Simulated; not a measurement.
All-electron atom: Au3+ in [Xe] 4f14 5d8 (the NIST ground configuration).

Method: scalar-relativistic Kohn-Sham, r2SCAN, spin-unpolarised, spherical densities, finite nucleus; meta-GGA in the generalised Kohn-Sham scheme; Fermi nuclear charge, rms radius 5.4371 fm; computed with a radial shooting solver on a logarithmic mesh with Libxc functionals.

Energy parts (eV):
| part | energy |
|---|---|
| total | -517218.08 |
| kinetic | 578425.53 |
| electron-nucleus | -1284013.13 |
| Hartree | 198211.56 |
| exchange-correlation | -9842.03 |

Orbitals (lengths in bohr, moments of r in powers of bohr; r(max) is where P^2 peaks):
orbital,occ.,eigenvalue (eV),r(max),<r^2>
1s,2,-80880.30,0.01042,0.0003934
2s,2,-14329.44,0.06015,0.005995
2p,6,-12392.43,0.04981,0.005048
3s,2,-3421.232,0.1695,0.03859
3p,6,-2856.868,0.1689,0.03970
3d,10,-2252.242,0.1378,0.03294
4s,2,-777.7834,0.3827,0.1868
4p,6,-591.9205,0.4026,0.2132
4d,10,-367.4478,0.4103,0.2425
5s,2,-146.9063,0.8485,0.9643
4f,14,-118.7166,0.3766,0.3008
5p,6,-97.3929,0.9508,1.277
5d,8,-40.8438,1.182,2.349
6s,0,-32.6037,2.048,5.764
6p,0,-22.6577,2.521,8.801

The highest occupied level is 5d at -40.844 eV. For comparison, the ionisation energy in NIST's Atomic Spectra Database is 45 eV (theoretical). In exact Kohn-Sham theory the highest level is minus the ionisation energy, but local and semilocal functionals leave it too shallow, through self-interaction and a potential that decays too fast; potentials with the right tail come closer. The electron density at the nucleus is 2.301e+06 e/bohr^3 (large components only). The density falls to 0.001 e/bohr^3 at r = 3.27 bohr.

Beside tabulated values, note that spin-unpolarised runs miss the spin-polarisation part of the exchange energy of open shells.

Cost: the run behind this took 0.18 s on one thread of Arm Neoverse N1. The host was shared, so the time is rough.
